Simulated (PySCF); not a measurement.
Intended: H$_{2}$Se$_{2}$ (SMILES [SeH][SeH]), singlet, geometry from GFN2-xTB, CAMB3LYP/6-31G, TDA (PySCF).

The PySCF input:
```python
from pyscf import gto, scf, dft, tdscf

mol = gto.M(
    atom='''
Se    0.20933813   -0.85407064    0.75319935
H     0.51532900   -1.81602240   -0.28561527
Se   -0.19138267    0.86229073   -0.74859584
H    -1.12581463    1.53653930    0.12909612
''',
    basis='6-31g',
    verbose=4,
)

mf = dft.RKS(mol)
mf.xc = 'camb3lyp'
mf.kernel()
td = mf.TDA()
td.nstates = 5
td.analyze()
td.kernel()
```

What the program printed (banner, timings and long lists left out):

```
SCF conv_tol_grad = None
SCF max_cycles = 50
direct_scf = True
direct_scf_tol = 1e-13
XC library pyscf.dft.libxc version 7.1.2
    S. Lehtola, C. Steigemann, M. J. T. Oliveira, and M. A. L. Marques,  SoftwareX 7, 1–5 (2018)
XC functionals = camb3lyp
    T. Yanai, D. P. Tew, and N. C. Handy,  Chem. Phys. Lett. 393, 51 (2004)
radial grids:
    Treutler-Ahlrichs [JCP 102, 346 (1995); DOI:10.1063/1.469408] (M4) radial grids

becke partition: Becke, JCP 88, 2547 (1988); DOI:10.1063/1.454033
pruning grids: <function nwchem_prune>
grids dens level: 3
symmetrized grids: False
atomic radii adjust function: <function treutler_atomic_radii_adjust>
small_rho_cutoff = 0
Set gradient conv threshold to 3.16228e-05
Initial guess from minao.
tot grids = 60464
init E= -4802.07574042878
  HOMO = -0.252392688305497  LUMO = -0.100133700112284  gap/eV = 4.14318
cycle= 1 E= -4803.75685111806  delta_E= -1.68  |g|= 0.263  |ddm|=  2.2
  HOMO = -0.265497666223622  LUMO = -0.0161910380555113  gap/eV = 6.78398
cycle= 2 E= -4803.77175131327  delta_E= -0.0149  |g|= 0.157  |ddm|= 0.552
  HOMO = -0.279012066481469  LUMO = -0.0296134492740481  gap/eV = 6.78648
cycle= 3 E= -4803.7742056113  delta_E= -0.00245  |g|= 0.0221  |ddm|= 0.133
  HOMO = -0.277767178370395  LUMO = -0.0282680470317116  gap/eV = 6.78922
cycle= 4 E= -4803.77425642687  delta_E= -5.08e-05  |g|= 0.00192  |ddm|= 0.0217
  HOMO = -0.277253975620593  LUMO = -0.0277197493047328  gap/eV = 6.79017
cycle= 5 E= -4803.77425891853  delta_E= -2.49e-06  |g|= 0.000771  |ddm|= 0.00957
  HOMO = -0.277505752715087  LUMO = -0.0279634295056881  gap/eV = 6.79039
cycle= 6 E= -4803.77425917874  delta_E= -2.6e-07  |g|= 8.3e-05  |ddm|= 0.00188
  HOMO = -0.277496704581329  LUMO = -0.0279516460504987  gap/eV = 6.79047
cycle= 7 E= -4803.77425918952  delta_E= -1.08e-08  |g|= 1.7e-05  |ddm|= 0.000531
  HOMO = -0.277497989877574  LUMO = -0.027952007531387  gap/eV = 6.79049
cycle= 8 E= -4803.77425919026  delta_E= -7.39e-10  |g|= 4.67e-06  |ddm|= 0.000161
  HOMO = -0.277497682505725  LUMO = -0.0279517027278975  gap/eV = 6.79049
Extra cycle  E= -4803.77425919031  delta_E= -5e-11  |g|= 2.3e-06  |ddm|= 3.21e-05
converged SCF energy = -4803.77425919031
Traceback (most recent call last):
  File "input.py", line 19, in <module>
  File "site-packages/pyscf/tdscf/rhf.py", line 416, in analyze
TypeError: unsupported operand type(s) for *: 'NoneType' and 'float'
```

### Question
Why isn't this the intended calculation, and what should change?

### Answer
td.analyze() was called ahead of td.kernel(). The run stops with an error: `TypeError: unsupported operand type(s) for *: 'NoneType' and 'float'`. Mend: kernel first.
```diff
 td.nstates = 5
+td.kernel()
 td.analyze()
-td.kernel()
```
The mended run converges to -4803.77426 Eh.
